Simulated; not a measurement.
Harmonic frequencies (cm⁻¹) at PBE0-D4/def2-TZVP from the program: 170, 314, 488, 501, 611, 831, 1006, 1112, 1276, 1355, 1577, 3174.

Q: Which molecule is it?
A. `N=C1[SiH2]C1F`
B. `FC1OB1Cl`
C. `BCBF`
D. `[O]1[AlH][SiH2][SiH2]1`

A: B.

Wall-clock times of runs on species here: PBE0-D4/def2-TZVP vibrational analysis (4 runs), 46 s to 2.9 min each. They ran on 2 to 4 threads of various Arm Neoverse and Intel Xeon processors (where recorded). Some shared hosts; development build.
